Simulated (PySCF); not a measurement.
Po³⁺ (polonium, charge +3) across methods

[Xe] 4f14 5d10 6s2 6p1, 2P determinant. All numbers are calculated (PySCF 2.14, scalar relativity by spin-free X2C-1e, in aug-cc-pVTZ-DK3 (9s8p6d3f, 84 functions)).

```tsv
method	E (hartree)	mean ε 6s α (eV)	mean ε 6s β (eV)	mean ε 6p α (eV)	Σ⟨r²⟩ (bohr²)	⟨S²⟩
LDA	-22180.42	-44.233	-43.589	-30.595	44.25	0.750
PBE	-22193.81	-43.826	-43.074	-30.418	44.30	0.751
B3LYP	-22193.98	-45.066	-44.148	-31.407	44.36	0.751
r2SCAN	-22193.67	-44.213	-43.187	-30.784	44.24	0.752
PBE0	-22193.47	-45.277	-44.143	-31.649	44.28	0.751
TPSS	-22192.85	-43.773	-42.895	-30.431	44.31	0.751
```

Estimate the same row for UHF.

E (hartree) = -22187.39398; mean ε 6s α (eV) = -48.535; mean ε 6s β (eV) = -46.141; mean ε 6p α (eV) = -34.558; Σ⟨r²⟩ (bohr²) = 44.56; ⟨S²⟩ = 0.755.

Spin-orbit coupling, absent here, splits the open shell strongly.
